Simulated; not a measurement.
Values are calculated unless marked as measured or tabulated.
Question: Isoelectronic series with 40 electrons, each ion in its NIST ground configuration. Level of theory: Dirac Kohn-Sham, PBE, spin-unpolarised, spherical densities, finite nucleus; open shells fill j = l - 1/2 first; Fermi nuclear charge, rms radius of each element as measured or else 0.836 A^(1/3) + 0.57 fm (a radial shooting solver on a logarithmic mesh with Libxc functionals). Total energies (hartree) and mean radii <r> (bohr):

ion,configuration,E (hartree),4d3/2,4p3/2,4p1/2
Zr,[Kr] 4d2 5s2,-3598.91980,2.286,1.379,1.348
Tc3+,[Kr] 4d4,-4284.33658,1.513,1.167,1.139
Pd6+,[Kr] 4d4,-5037.28044,1.159,0.9961,0.9715
In9+,[Kr] 4d4,-5858.24483,0.9604,0.8706,0.8479
Te12+,[Kr] 4d4,-6748.19043,0.8269,0.7745,0.7528
Cs15+,[Kr] 4d4,-7708.2942,0.7288,0.6982,0.6771
Ce18+,[Kr] 4d4,-8739.8958,0.6530,0.6360,0.6152
Pm21+,[Kr] 4d4,-9844.5130,0.5922,0.5842,0.5634
Gd24+,[Kr] 4d4,-11023.8178,0.5421,0.5403,0.5193
Ho27+,[Kr] 4d4,-12279.7818,0.5000,0.5026,0.4814
Yb30+,[Kr] 4d4,-13614.4656,0.4641,0.4698,0.4482
Ta33+,[Kr] 4d4,-15030.3053,0.4331,0.4410,0.4189
Os36+,[Kr] 4d4,-16529.9095,0.4059,0.4154,0.3929
Au39+,[Kr] 4d4,-18116.3125,0.3819,0.3926,0.3695
Pb42+,[Kr] 4d4,-19792.7719,0.3605,0.3721,0.3484
At45+,[Kr] 4d4,-21563.1521,0.3413,0.3536,0.3292
Ra48+,[Kr] 4d4,-23431.2554,0.3240,0.3367,0.3116
Pa51+,[Kr] 4d4,-25402.9139,0.3083,0.3213,0.2954
Pu54+,[Kr] 4d4,-27482.0808,0.2940,0.3072,0.2804
Bk57+,[Kr] 4d4,-29677.5643,0.2809,0.2942,0.2665

Estimate the row of Fm60+ ([Kr] 4d4).

Answer: E (hartree) -31994.3228; 4d3/2 0.2688; 4p3/2 0.2822; 4p1/2 0.2535.

Cost: 21 timed runs behind this took 0.08 to 0.1 s of wall time each (median 0.09 s), on one thread (processor not recorded).
